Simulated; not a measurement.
Input (PBE0/STO-3G):

Input:
```yaml
crystal:
  periodic: [false, false, false]
  atoms:
    - {symbol: Rb, position_ang: [0.00000000, 0.00000000, 0.00000000]}
basis:
  gaussian:
    orbitals: STO-3G
hamiltonian:
  xc: {name: PBE0}
magnetization: {spin_polarized: true, initial_magnetization: 1}
scf: {lower_state_search: full}
```

End of the output:

```
Functional definition: PBE0
integrals: 0.01 GiB planned
164 factors; integrals over basis functions are off by at most 4.7e-5 eV
mean field: 0.08 GiB planned
mean field evaluation 1: about -79152.0948 eV, gradient 1.7e-1 eV
mean field evaluation 2: about -79152.0947 eV, gradient 1.7e-1 eV
mean field evaluation 4: about -79152.0950 eV, gradient 6.4e-3 eV
mean field evaluation 8: about -79152.0950 eV, gradient 4.0e-6 eV
mean field evaluation 16: about -79152.0950 eV, gradient 3.9e-6 eV
mean field -79152.09499744 eV, -2908.7858399389 hartree, gradient 4.0e-6 eV, S^2 0.750536; 2 other end points of the search recorded, 0 dependent functions left out
reference -79152.09501243 eV, -2908.7858404900 hartree; 19, 18 occupied and 3, 4 virtual orbitals, 164 factors
Total energy: -79152.09501243 eV, -2908.7858404900 hartree
```
